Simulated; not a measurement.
Reactions of `F[SiH2]O[SiH](Cl)Cl`.

Calculated with an electronic-structure code (gas phase, PBE0-D4/def2-TZVP geometries, no zero-point term in ΔE). CCSD(T)/CBS is the MP2 limit (def2-TZVPP, def2-QZVPP) plus CCSD(T) − MP2 in def2-TZVPP, frozen cores. This one scheme is used for every species. Functionals use def2-TZVPP. One conformer a species, not always the lowest.

```json
{"reaction": "`F[SiH2]O[SiH](Cl)Cl` + `F[SiH](F)S[SiH3]` → `F[SiH](F)S[SiH](Cl)Cl` + `F[SiH2]O[SiH3]`", "CCSD(T)/CBS(def2) (kcal/mol)": "?"}
{"reaction": "`F[SiH2]O[SiH](Cl)Cl` + `N[SiH3]` → `[SiH3]N[SiH](Cl)Cl` + `O[SiH2]F`", "CCSD(T)/CBS(def2) (kcal/mol)": "10.6"}
{"reaction": "`F[SiH2]O[SiH](Cl)Cl` + `CN[SiH2]O` → `CN[SiH](Cl)Cl` + `O[SiH2]O[SiH2]F`", "CCSD(T)/CBS(def2) (kcal/mol)": "-2.3"}
{"reaction": "`F[SiH2]O[SiH](Cl)Cl` → `F[SiH](Cl)O[SiH2]Cl`", "CCSD(T)/CBS(def2) (kcal/mol)": "-1.4"}
{"reaction": "`F[SiH2]O[SiH](Cl)Cl` + `FC(F)(F)O[SiH3]` → `FC(F)(F)O[SiH](Cl)Cl` + `F[SiH2]O[SiH3]`", "CCSD(T)/CBS(def2) (kcal/mol)": "3.3"}
```

**Question.** Fill in the missing values. (Estimate.)

**Answer.** Computed: `F[SiH2]O[SiH](Cl)Cl` + `F[SiH](F)S[SiH3]` → `F[SiH](F)S[SiH](Cl)Cl` + `F[SiH2]O[SiH3]`: +5.2 kcal/mol.

Largest T1 diagnostic: 0.012, for `F[SiH](F)S[SiH3]`.

Wall-clock times of runs on species here: PBE0-D4/def2-TZVP vibrational analysis (10 runs), 15 s to 3.4 min each. They ran on 2 to 4 threads of various AMD EPYC, Arm Neoverse and Intel Xeon processors (where recorded), plus one NVIDIA H100 GPU for one of the runs. Some shared hosts and GPUs; development build.
